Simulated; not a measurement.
Input (CCSD(T)/aug-cc-pV(D+d)Z): A basis named .json is the Basis Set Exchange file of that set.

Input:
```yaml
crystal:
  periodic: [false, false, false]
  atoms:
    - {symbol: Si, position_ang: [-1.18640443, -0.20778271, 0.29922108]}
    - {symbol: P, position_ang: [1.10210299, 0.18323999, -0.27539270]}
    - {symbol: H, position_ang: [-1.66743176, 0.52361770, -0.97018141]}
    - {symbol: H, position_ang: [-1.23077553, 1.07940623, 1.14709630]}
    - {symbol: H, position_ang: [1.28795047, -0.97616809, -1.08835501]}
    - {symbol: H, position_ang: [1.68837388, -0.46649774, 0.85323543]}
basis:
  gaussian:
    orbitals: aug-cc-pV_D+d_Z.json
total_charge: -1
magnetization: {spin_polarized: false}
correlation: {method: ccsd_t, electrons: outside_noble_gas}
output: {forces: true}
```

End of the output:

```
WARN dft: RAYON_NUM_THREADS=1 ignored (pool sized by the plan → 1); use --threads N
Functional definition: HF
integrals: 0.13 GiB planned
1005 factors; integrals over basis functions are off by at most 9.4e-4 eV
mean field: 0.30 GiB planned
mean field evaluation 1: about -17195.9682 eV, gradient 1.4e1 eV
mean field evaluation 2: about -17195.9991 eV, gradient 1.4e1 eV
mean field evaluation 4: about -17197.2318 eV, gradient 1.9e0 eV
mean field evaluation 8: about -17197.2706 eV, gradient 1.5e-1 eV
mean field evaluation 16: about -17197.1890 eV, gradient 1.9e0 eV
mean field -17197.27102478 eV, -631.9880534319 hartree, gradient 4.3e-6 eV, S^2 0.000000; 0 other end points of the search recorded, 0 dependent functions left out
10 core orbitals not correlated
reference -17197.27102478 eV, -631.9880534319 hartree; 7, 7 occupied and 83, 83 virtual orbitals, 1005 factors
densities: 0.50 GiB planned
second order -6.98849551 eV of doubles, -0.00000000 eV of singles
coupled cluster: 0.35 GiB planned
cycle   1  -7.90253862 eV  change   -9.1e-1 eV  update   8.4e-2
cycle   2  -8.24318473 eV  change   -3.4e-1 eV  update   2.9e-2
cycle   3  -8.27354364 eV  change   -3.0e-2 eV  update   9.6e-3
cycle   4  -8.27113331 eV  change    2.4e-3 eV  update   3.7e-3
cycle   5  -8.26981673 eV  change    1.3e-3 eV  update   1.4e-3
cycle   6  -8.26964570 eV  change    1.7e-4 eV  update   6.0e-4
cycle   7  -8.26972011 eV  change   -7.4e-5 eV  update   2.5e-4
cycle   8  -8.26977995 eV  change   -6.0e-5 eV  update   1.1e-4
cycle   9  -8.26977318 eV  change    6.8e-6 eV  update   4.4e-5
cycle  10  -8.26976012 eV  change    1.3e-5 eV  update   1.5e-5
cycle  11  -8.26976179 eV  change   -1.7e-6 eV  update   6.2e-6
cycle  12  -8.26976354 eV  change   -1.8e-6 eV  update   2.5e-6
perturbative correction -0.31159025 eV, -0.0114507305 hartree
the calculation of the forces begins
Total energy: -17205.85237857 eV, -632.3034123669 hartree
Atom 0 at    -1.186404    -0.207783     0.299221 Å, force    -0.062799    -0.067028     0.030546 eV/Å
Atom 1 at     1.102103     0.183240    -0.275393 Å, force     0.013789     0.212649    -0.058664 eV/Å
Atom 2 at    -1.667432     0.523618    -0.970181 Å, force    -0.059314     0.018363    -0.089755 eV/Å
Atom 3 at    -1.230776     1.079406     1.147096 Å, force    -0.023254     0.064261     0.085094 eV/Å
Atom 4 at     1.287950    -0.976168    -1.088355 Å, force     0.035887    -0.152182    -0.128601 eV/Å
Atom 5 at     1.688374    -0.466498     0.853235 Å, force     0.095691    -0.076062     0.161379 eV/Å
Dipole moment:     0.508971    -0.003971    -0.103925 e Å
```
